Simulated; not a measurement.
Gas-phase electronic energies from the program, PBE0-D4/def2-TZVP geometries. CBS: MP2 limit from def2 TZ/QZ plus the TZ coupled-cluster correction, frozen cores. Functionals use def2-TZVPP. B3LYP here is the variant with VWN-RPA as its local correlation; programs differ in this. def2 core potentials past Kr. For Sn outer-core shells are correlated without core-valence functions, which leaves a few kJ/mol of doubt a bond. One conformer a species, not always the lowest.

Consider the redistribution: `C[O][Al]([NH2])[Cl]` + `[OH][SnH2][CH2][SiH3]` → `[NH2][Al]([Cl])[CH2][SiH3]` + `C[O][SnH2][OH]`.

Question: Is it downhill or uphill in electronic energy at CCSD(T)/CBS, and by how much? (Best estimate.)

Answer: Computed: Uphill: ΔE = +87.5 kJ/mol.

Question: What do these levels give: PBE-D4, r2SCAN-D4, ωB97X-V, B2PLYP, PBE, r2SCAN, PBE0, B3LYP, HF/def2-TZVPP, CCSD/def2-TZVPP, HF/def2-QZVPP, MP2/CBS(def2)? (Best estimate.)

Answer: The calculation gave: PBE-D4 78.3, r2SCAN-D4 83.7, ωB97X-V 84.1, B2PLYP 88.3, PBE 77.7, r2SCAN 83.7, PBE0 83.2, B3LYP 85.7, HF/def2-TZVPP 92.3, CCSD/def2-TZVPP 93.0, HF/def2-QZVPP 91.8, MP2/CBS(def2) 90.9 kJ/mol.

Largest T1 diagnostic among the species: 0.014.

From PBE to PBE0 (25 % exact exchange), in def2-TZVPP and without D4, ΔE moves by +5.5 kJ/mol.

Wall-clock times of runs on species here (10 to 12 atoms): PBE-D4/def2-TZVPP single point (4 runs), 2.4 to 3.6 s each on 2 to 4 threads; CCSD(T)/def2-TZVPP single point (4 runs), 6 s to 5 min each on 2 to 4 threads, plus one NVIDIA H100 GPU for one of the runs. They ran on various AMD EPYC and Arm Neoverse processors. The hosts and some GPUs were shared, and the program was a development build.
